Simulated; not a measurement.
Born–Oppenheimer molecular dynamics of BClH$_{5}$NOSi (10 atoms, charge 0, multiplicity 1). It starts from a relaxed structure.

Theory: RHF/STO-3G.

```yaml
ensemble: NVE (velocity Verlet)
time_step: 0.5 fs
steps_asked: 400
starting_velocities_drawn_for: 200 K
seed: 409315
```

Frames 2.5 fs apart, positions in Å, forces in eV/Å.

Velocities at 65.0 fs (Å/ps):

```
N -0.99 -1.42 0.70
Si 2.76 0.48 -0.27
Cl -0.85 0.10 -0.43
B -2.22 -0.35 0.57
O 0.71 -0.36 1.48
H -5.44 6.62 -9.34
H 5.47 -10.04 7.41
H 1.26 24.96 -7.58
H -10.62 -0.30 -0.99
H -11.62 -9.16 -6.17
```

```xyz
10
Properties=species:S:1:pos:R:3:forces:R:3 time_fs=65.0 energy_less_start_eV=0.114 T=91
N -1.266 -0.401 -1.087 0.80 0.80 0.16
Si -0.448 -0.703 0.395 0.34 0.72 -0.63
Cl 0.854 -2.336 0.242 0.29 -0.57 -0.10
B 0.783 0.817 0.724 -0.21 -0.61 2.24
O 1.217 1.521 -0.290 0.89 1.43 -0.98
H -0.652 -0.038 -1.820 -0.18 0.03 0.03
H -1.812 -1.134 -1.492 -0.74 -0.96 -0.40
H -1.390 -1.116 1.353 -0.32 0.03 0.49
H 1.167 1.050 1.821 -0.27 -0.10 -0.57
H 1.846 2.253 -0.035 -0.59 -0.78 -0.24
10
Properties=species:S:1:pos:R:3:forces:R:3 time_fs=67.5 energy_less_start_eV=0.094 T=110
N -1.267 -0.403 -1.085 -0.10 -0.36 -0.70
Si -0.441 -0.701 0.394 0.27 0.86 -0.74
Cl 0.852 -2.336 0.240 0.26 -0.63 -0.03
B 0.777 0.815 0.731 -0.19 -0.35 0.89
O 1.219 1.521 -0.288 -1.02 -0.92 -1.22
H -0.675 -0.024 -1.837 -0.31 -0.20 0.29
H -1.814 -1.180 -1.483 0.22 0.38 0.17
H -1.400 -1.056 1.353 -0.34 -0.17 0.59
H 1.135 1.048 1.807 0.07 0.12 0.26
H 1.817 2.228 -0.050 1.14 1.26 0.50
10
Properties=species:S:1:pos:R:3:forces:R:3 time_fs=70.0 energy_less_start_eV=0.078 T=125
N -1.268 -0.406 -1.086 -0.84 -1.12 -0.16
Si -0.433 -0.697 0.391 -0.64 0.65 -0.06
Cl 0.850 -2.337 0.239 0.21 -0.64 0.01
B 0.770 0.811 0.743 0.10 0.22 -0.30
O 1.219 1.520 -0.291 0.20 0.35 -0.08
H -0.712 -0.019 -1.842 0.21 0.07 -0.28
H -1.808 -1.208 -1.466 0.44 0.81 0.25
H -1.425 -1.004 1.383 0.41 -0.10 -0.15
H 1.106 1.053 1.807 0.25 0.23 0.77
H 1.836 2.255 -0.043 -0.35 -0.47 0.00
10
Properties=species:S:1:pos:R:3:forces:R:3 time_fs=72.5 energy_less_start_eV=0.106 T=99
N -1.273 -0.413 -1.088 0.44 0.49 0.48
Si -0.426 -0.692 0.388 -1.11 0.52 0.24
Cl 0.849 -2.340 0.238 0.14 -0.60 0.04
B 0.763 0.808 0.754 0.72 0.99 -0.07
O 1.219 1.519 -0.294 0.48 0.51 0.75
H -0.740 -0.012 -1.858 0.13 -0.02 -0.01
H -1.784 -1.200 -1.439 -0.71 -0.80 -0.55
H -1.429 -0.959 1.406 0.72 -0.16 -0.52
H 1.089 1.070 1.846 -0.01 0.02 -0.17
H 1.842 2.262 -0.034 -0.79 -0.96 -0.20
10
Properties=species:S:1:pos:R:3:forces:R:3 time_fs=75.0 energy_less_start_eV=0.110 T=95
N -1.276 -0.420 -1.088 0.02 -0.07 -0.21
Si -0.422 -0.685 0.385 -0.56 0.49 -0.19
Cl 0.848 -2.343 0.237 0.07 -0.50 0.06
B 0.761 0.810 0.764 0.93 1.31 -0.07
O 1.220 1.519 -0.294 -1.30 -1.74 0.61
H -0.761 -0.007 -1.874 -0.03 -0.21 0.36
H -1.792 -1.226 -1.438 -0.17 0.00 -0.18
H -1.393 -0.924 1.402 0.15 -0.38 -0.04
H 1.073 1.088 1.876 -0.12 -0.11 -0.78
H 1.813 2.227 -0.032 0.99 1.21 0.42
10
Properties=species:S:1:pos:R:3:forces:R:3 time_fs=77.5 energy_less_start_eV=0.098 T=106
N -1.278 -0.426 -1.089 -0.97 -1.24 -0.30
Si -0.419 -0.678 0.382 0.21 0.46 -0.69
Cl 0.848 -2.347 0.236 0.01 -0.36 0.07
B 0.763 0.820 0.774 0.45 0.84 -0.78
O 1.217 1.514 -0.292 0.07 -0.13 1.12
H -0.781 -0.012 -1.874 0.25 0.00 -0.04
H -1.809 -1.250 -1.447 0.55 1.03 0.36
H -1.350 -0.912 1.397 -0.53 -0.55 0.57
H 1.052 1.102 1.867 0.11 0.06 -0.09
H 1.825 2.242 -0.013 -0.16 -0.12 -0.20
10
Properties=species:S:1:pos:R:3:forces:R:3 time_fs=80.0 energy_less_start_eV=0.083 T=121
N -1.285 -0.437 -1.091 0.19 0.36 0.34
Si -0.416 -0.669 0.377 -0.02 0.15 -0.19
Cl 0.847 -2.352 0.235 -0.03 -0.21 0.03
B 0.768 0.833 0.779 -0.21 0.08 -1.13
O 1.214 1.509 -0.286 1.12 1.19 0.98
H -0.788 -0.018 -1.873 0.20 0.04 -0.01
H -1.803 -1.228 -1.441 -0.45 -0.53 -0.23
H -1.333 -0.931 1.420 -0.26 -0.38 0.15
H 1.037 1.120 1.852 0.32 0.25 0.66
H 1.831 2.254 -0.003 -0.85 -0.94 -0.61
10
Properties=species:S:1:pos:R:3:forces:R:3 time_fs=82.5 energy_less_start_eV=0.072 T=132
N -1.291 -0.447 -1.091 0.47 0.71 0.12
Si -0.412 -0.661 0.372 -0.60 -0.45 0.76
Cl 0.846 -2.357 0.234 -0.05 -0.06 -0.01
B 0.772 0.848 0.779 -0.48 -0.29 0.10
O 1.215 1.506 -0.277 -0.29 -0.44 -0.42
H -0.784 -0.023 -1.872 -0.05 -0.12 0.18
H -1.818 -1.228 -1.446 -0.42 -0.59 -0.20
H -1.330 -0.972 1.450 0.34 -0.01 -0.64
H 1.040 1.150 1.870 0.14 0.04 -0.01
H 1.801 2.227 -0.024 0.92 1.20 0.12
10
Properties=species:S:1:pos:R:3:forces:R:3 time_fs=85.0 energy_less_start_eV=0.086 T=118
N -1.295 -0.455 -1.091 -0.67 -0.69 -0.32
Si -0.410 -0.653 0.369 -0.53 -0.91 0.90
Cl 0.845 -2.363 0.233 -0.04 0.10 -0.05
B 0.773 0.861 0.780 -0.49 -0.39 1.44
O 1.216 1.504 -0.269 0.74 0.94 -0.95
H -0.781 -0.034 -1.863 0.00 -0.06 -0.14
H -1.852 -1.256 -1.458 0.74 0.92 0.51
H -1.310 -1.014 1.446 0.28 0.18 -0.63
H 1.050 1.183 1.887 -0.11 -0.23 -0.67
H 1.810 2.252 -0.044 0.09 0.14 -0.09
10
Properties=species:S:1:pos:R:3:forces:R:3 time_fs=87.5 energy_less_start_eV=0.092 T=112
N -1.302 -0.464 -1.093 0.28 0.49 0.22
Si -0.409 -0.647 0.368 0.09 -0.95 0.13
Cl 0.845 -2.368 0.232 -0.03 0.24 -0.09
B 0.772 0.872 0.788 -0.46 -0.39 0.88
O 1.219 1.505 -0.264 1.56 2.09 -0.98
H -0.779 -0.048 -1.861 -0.09 -0.07 -0.17
H -1.852 -1.242 -1.447 0.01 -0.15 0.06
H -1.276 -1.046 1.409 -0.41 0.07 0.20
H 1.055 1.203 1.870 -0.07 -0.16 -0.04
H 1.825 2.285 -0.068 -0.88 -1.17 -0.20
10
Properties=species:S:1:pos:R:3:forces:R:3 time_fs=90.0 energy_less_start_eV=0.125 T=81
N -1.307 -0.471 -1.093 1.05 1.42 0.49
Si -0.408 -0.643 0.366 0.36 -0.99 -0.24
Cl 0.844 -2.373 0.231 -0.02 0.35 -0.12
B 0.768 0.881 0.800 -0.25 -0.17 -0.74
O 1.228 1.512 -0.263 -0.52 -0.56 -0.95
H -0.782 -0.067 -1.869 -0.17 -0.09 -0.07
H -1.852 -1.238 -1.432 -0.59 -1.00 -0.28
H -1.265 -1.075 1.381 -0.73 0.02 0.61
H 1.056 1.215 1.853 0.08 0.07 0.84
H 1.803 2.268 -0.100 0.78 0.94 0.45
10
Properties=species:S:1:pos:R:3:forces:R:3 time_fs=92.5 energy_less_start_eV=0.097 T=106
N -1.309 -0.474 -1.091 -0.39 -0.35 -0.22
Si -0.406 -0.642 0.365 -0.18 -1.36 0.47
Cl 0.843 -2.377 0.230 -0.01 0.42 -0.11
B 0.762 0.889 0.809 0.29 0.36 -0.71
O 1.235 1.518 -0.265 -0.34 -0.26 -0.29
H -0.795 -0.090 -1.882 -0.02 -0.01 -0.18
H -1.875 -1.277 -1.427 0.65 0.73 0.47
H -1.293 -1.099 1.385 -0.12 0.36 -0.02
H 1.060 1.229 1.878 -0.13 -0.11 0.20
H 1.814 2.289 -0.109 0.24 0.21 0.40
```

Of the whole run (200 fs, mean temperature of the second half 101 K): The conserved energy stayed within 0.18 meV per atom of its start (net change 0.11 meV per atom), so the integration is sound. The temperature averaged 0.50 of the 200 K drawn at the start: a run that starts near a minimum puts about half its kinetic energy into the potential. A run of 0.2 ps of so small a system gives no equilibrium averages. Limits of this set-up: minimal basis.

The run took 4.3 min on 1 thread of Arm Neoverse V1, with other jobs on the host, peak memory 0.084 GiB.
